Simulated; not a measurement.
Reaction (cleavage of the Ge–B bond): `OC1N[B]1[GeH3]` + `NC=O` → `O=C[NH][GeH3]` + `OC1BN1`

Isolated molecules relaxed with PBE0-D4/def2-TZVP; ΔE leaves out vibrations. CBS: MP2 limit from def2 TZ/QZ plus the TZ coupled-cluster correction, frozen cores. This one scheme is used for every species. For Ge outer-core shells are correlated without core-valence functions, which leaves a few kJ/mol of doubt a bond. Scalar relativity is left out up to krypton. One conformer a species, not always the lowest.

`OC1N[B]1[GeH3]`:

```xyz
11

O    -1.628    1.830   -0.360
C    -0.277    1.487   -0.296
N     0.266    1.081    0.979
B     0.265    0.069    0.083
Ge    0.638   -1.911   -0.216
H    -2.162    1.036   -0.282
H     0.293    2.232   -0.846
H     0.423    1.506    1.878
H     1.208   -2.598    1.037
H    -0.663   -2.635   -0.607
H     1.638   -2.097   -1.369
```

`NC=O`:

Cartesian coordinates in Å:
```
N -0.503 0.020 -0.475
C 0.481 -0.014 0.451
O 1.372 0.793 0.542
H -0.517 0.764 -1.152
H -1.218 -0.683 -0.501
H 0.385 -0.879 1.135
```

`O=C[NH][GeH3]`:

Cartesian coordinates in Å:
```
O -0.918 -1.721 -0.353
C 0.217 -1.371 -0.593
N 0.692 -0.147 -0.283
Ge -0.459 1.062 0.555
H 0.950 -2.037 -1.086
H 1.649 0.063 -0.517
H -0.901 0.487 1.901
H -1.644 1.351 -0.368
H 0.415 2.312 0.744
```

`OC1BN1`:

Cartesian coordinates in Å:
```
O -0.107 1.031 1.180
C -0.151 0.484 -0.104
B -0.756 -0.930 -0.306
N 0.580 -0.746 -0.341
H 0.594 1.687 1.218
H -0.084 1.238 -0.890
H -1.619 -1.737 -0.365
H 1.544 -1.028 -0.391
```

```csv
species,CCSD(T)/CBS(def2) energy (Eh)
`OC1N[B]1[GeH3]`,-2272.40704
`NC=O`,-169.73435
`O=C[NH][GeH3]`,-2247.05298
`OC1BN1`,-195.09067
```

(1) Work out ΔE.

Largest T1 diagnostic among the species: 0.016.

Answers

(1) ΔE = (-2247.05298) + (-195.09067) − (-2272.40704) − (-169.73435) = -0.00226 Eh = -0.06 eV.

From PBE to PBE0 (25 % exact exchange), in def2-TZVPP and without D4, ΔE moves by −0.04 eV. In def2-TZVPP, CCSD(T) changes the Hartree–Fock value by +0.13 eV (the triples alone add +0.01 eV) and MP2 changes it by +0.11 eV.

Wall times of runs on species here (6 to 11 atoms): PBE0-D4/def2-TZVPP single point (4 runs), 0.3 to 2.8 s each; PBE0-D4/def2-TZVP relaxation (4 runs), 1.9 to 42 s each; CCSD(T)/def2-TZVPP single point (4 runs), 1.8 s to 3.7 min each; PBE0-D4/def2-TZVP vibrational analysis (3 runs), 7 s to 2.8 min each. They ran on 2 to 4 threads of AMD EPYC 9R45 or Arm Neoverse V2 (where recorded). Some hosts were shared, so the times are rough. The program was a development build.
